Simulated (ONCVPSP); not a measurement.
## PW91 ONCV dataset for lanthanum, scalar-relativistic all-electron reference.

Input for ONCVPSP 4.0.1:

```
# ATOM AND REFERENCE CONFIGURATION
# atsym  z   nc   nv     iexc    psfile
  La 57.00   10    3  -109134      upf
#
#   n    l    f
    1    0    2.00
    2    0    2.00
    2    1    6.00
    3    0    2.00
    3    1    6.00
    3    2   10.00
    4    0    2.00
    4    1    6.00
    4    2   10.00
    5    0    2.00
    5    1    6.00
    5    2    2.00
    6    0    1.00
#
# PSEUDOPOTENTIAL AND OPTIMIZATION
# lmax
    3
#
#   l,   rc,      ep,       ncon, nbas, qcut
    0    3.60    0.00    4    8    2.20
    1    2.85    0.00    4    9    4.00
    2    0.90    0.00    3    6   11.10
    3    3.50    0.15    4    7    3.30
#
# LOCAL POTENTIAL
# lloc, lpopt,  rc(5),   dvloc0
    4    5    0.65    0.00
#
# VANDERBILT-KLEINMAN-BYLANDER PROJECTORs
# l, nproj, debl
    0    2    0.80
    1    2    1.20
    2    2    1.90
    3    1    3.10
#
# MODEL CORE CHARGE
# icmod, fcfact, rcfact
    1    0.50    0.00
#
# LOG DERIVATIVE ANALYSIS
# epsh1, epsh2, depsh
   -2.00    5.00    0.02
#
# OUTPUT GRID
# rlmax, drl
    6.00    0.01
#
# TEST CONFIGURATIONS
# ncnf
    4
# nvcnf
#   n    l    f
    3
    5    1    6.00
    5    2    1.00
    6    0    2.00
#
    3
    5    1    6.00
    5    2    1.00
    6    0    1.00
#
    3
    5    1    6.00
    5    2    1.00
    6    0    0.00
#
    3
    5    1    6.00
    5    2    1.00
    6    0    1.50
#
```

Command:

```bash
oncvpsp.x < La.dat > La.out
```

Resulting log (shortened: citation, most of the input echo, consistency checks and plot data are left out):

```
ONCVPSP  (Optimized Norm-Conservinng Vanderbilt PSeudopotential)
scalar-relativistic version 4.0.1

#   n    l    f        energy (Ha)
    1    0    2.00    -1.4242257E+03
    2    0    2.00    -2.2667287E+02
    2    1    6.00    -2.0315869E+02
    3    0    2.00    -4.8433175E+01
    3    1    6.00    -4.0925266E+01
    3    2   10.00    -3.0135992E+01
    4    0    2.00    -9.7312368E+00
    4    1    6.00    -7.2896471E+00
    4    2   10.00    -3.7569202E+00
    5    0    2.00    -1.3739520E+00
    5    1    6.00    -7.7048961E-01
    5    2    2.00    -8.0004325E-02
    6    0    1.00    -1.1623311E-01

Reference configufation results
  iterations    27
  all-electron total energy (Ha)   -8.49435366D+03

Begin loop to  construct optimized pseudo wave functions
and semi-local pseudopoentials for all angular momenta

   Wellstate for l =  0  n =  8
     eigenvalue =   0.6838
     asymptotic potential =   1.1838
     half-point radius =  8.2647

Calculating optimized projector #   1

 for l=   0

    Fraction of norm inside rc  0.283568
    Optimizing pswf for qcut=   2.21 a_B^-1,  ecut=   2.43 Ha
    Residual kinetic energy error=  9.85D-06 Ha
 ERROR pspot:  first pseudo wave function has node,          program will stop
 ERROR pspot: try changing psp parameters for this l
```

The run stopped because the optimised pseudo-wave of the first projector has a node, so the radial equation cannot be inverted for a potential.

The run took about 0.67 s on one core of a shared server CPU.
